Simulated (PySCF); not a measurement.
# Correlation energy of At²⁺ (astatine, charge +2)

[Xe] 4f14 5d10 6s2 6p3, high-spin 4S determinant. Computed with PySCF 2.14 in def2-QZVPPD with the def2 core potential (60 electrons) (8s7p5d4f1g, 91 functions), with scalar relativity through the core potential. Frozen: 5s2 5p6 5d10; 5 electrons correlated.

| level | correlation energy (mhartree) |
| --- | --- |
| CCSD | -68.29 |
| (T) | -1.69 |
| CCSD(T) | -69.98 |

Diagnostics: T1 = 0.0025, D1 = 0.0060, largest double amplitude 0.033.

Spin-orbit coupling is strong in this species (close to jj coupling), so the high-spin LS determinant is a model state, not a physical level.

Cost of the coupled-cluster step: of the order of 16 core-seconds, for 5 correlated electrons.

Iterations:

```
CC2 = 0
CCSD nocc = (np.int64(4), np.int64(1)), nmo = (82, 82)
frozen orbitals [[0, 1, 2, 3, 4, 5, 6, 7, 8], [0, 1, 2, 3, 4, 5, 6, 7, 8]]
max_cycle = 100
direct = 0
conv_tol = 1e-08
conv_tol_normt = 1e-06
diis_space = 8
diis_start_cycle = 0
Init t2, MP2 energy = -0.0592098580207628
Init E_corr(UCCSD) = -0.0592098580321534
cycle = 1  E_corr(UCCSD) = -0.0665621288665501  dE = -0.00735227083  norm(t1,t2) = 0.0252211
cycle = 2  E_corr(UCCSD) = -0.067877682311334  dE = -0.00131555344  norm(t1,t2) = 0.00623274
cycle = 3  E_corr(UCCSD) = -0.0682990242028633  dE = -0.000421341892  norm(t1,t2) = 0.00190299
cycle = 4  E_corr(UCCSD) = -0.0682915313048732  dE = 7.49289799e-06  norm(t1,t2) = 0.000205167
cycle = 5  E_corr(UCCSD) = -0.0682914117094729  dE = 1.195954e-07  norm(t1,t2) = 1.95976e-05
cycle = 6  E_corr(UCCSD) = -0.0682914263985074  dE = -1.46890345e-08  norm(t1,t2) = 1.89376e-06
cycle = 7  E_corr(UCCSD) = -0.0682914254850318  dE = 9.13475628e-10  norm(t1,t2) = 2.27938e-07
UCCSD converged
E(UCCSD) = -260.4883039305653  E_corr = -0.0682914254850318
UCCSD(T) correction = -0.00168613245384788
```

Spin-orbit coupling is strong in this species, so the high-spin LS determinant is a model state.
